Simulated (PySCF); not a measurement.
CH2O, triplet, at a GFN2-xTB geometry (a higher spin typed on purpose: for a closed-shell molecule this is an excited state).

The PySCF input:
```python
from pyscf import gto, scf, mp

mol = gto.M(
    atom='''
C    -0.53139059    0.09875113    0.20377579
O     0.67582481   -0.13093537   -0.13337683
H    -1.28481427   -0.64171074   -0.11474272
H    -0.93344069    1.09668689   -0.04089743
''',
    basis='def2-sv(p)',
    spin=2,
    verbose=4,
)

mf = scf.UHF(mol)
mf.kernel()

pt = mp.MP2(mf, frozen=2)
pt.kernel()
print('E(MP2) = %.10f' % pt.e_tot)
mf.analyze()
```

Question: What does this run give for the SCF-reference <S^2>, total energy, SCF-reference HOMO energy, nuclear repulsion energy, MP2 correlation energy, SCF-reference dipole moment?

Answer: 
* **SCF-reference <S^2>**: 2.013
* **total energy**: -113.9433 Eh
* **SCF-reference HOMO energy**: -9.78 eV
* **nuclear repulsion energy**: 30.1653 Eh
* **MP2 correlation energy**: -0.2482 Eh
* **SCF-reference dipole moment**: 1.47 D

These values belong to the state on which the SCF converged, which isn't shown to be the lowest.
